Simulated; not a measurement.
U XIII, configuration [Xe] 4f14 5d10 6s1 6p1 (not the ground configuration). Method: scalar-relativistic Kohn-Sham, r2SCAN, spin-polarised, spherical densities, finite nucleus; open shells are filled with parallel spins first (spin-orbit coupling, left out, can overturn this in heavy ions); meta-GGA in the generalised Kohn-Sham scheme; Fermi nuclear charge, rms radius 5.8571 fm; computed with a radial shooting solver on a logarithmic mesh with Libxc functionals.

Unscreened Slater integrals over Kohn-Sham orbitals (cm^-1). They are taken over the spin-up orbitals.

\begin{tabular}{lr}
integral & value \\ \hline
F0(6p,6p) & 134350 \\
F2(6p,6p) & 74030 \\
F0(6p,6s) & 141420 \\
G1(6p,6s) & 91631 \\
F0(6p,5d) & 158890 \\
F2(6p,5d) & 60794 \\
G1(6p,5d) & 18565 \\
G3(6p,5d) & 18480 \\
F0(6p,5p) & 162970 \\
F2(6p,5p) & 54788 \\
G0(6p,5p) & 10316 \\
G2(6p,5p) & 14467 \\
F0(6s,6s) & 150600 \\
F0(6s,5d) & 173790 \\
G2(6s,5d) & 31182 \\
F0(6s,5p) & 178860 \\
G1(6s,5p) & 17752 \\
F0(5d,5d) & 230970 \\
F2(5d,5d) & 123190 \\
F4(5d,5d) & 84319 \\
F0(5d,5p) & 245880 \\
F2(5d,5p) & 129510 \\
G1(5d,5p) & 161840 \\
G3(5d,5p) & 102450 \\
F0(5p,5p) & 265120 \\
F2(5p,5p) & 143480 \\
\end{tabular}

Derived for the open shells (J is the average intra-shell exchange parameter used in DFT+U). 6p: J = F2/5 = 14810 cm^-1.

The calculation behind this needed 0.41 s of wall time on one thread (processor not recorded).
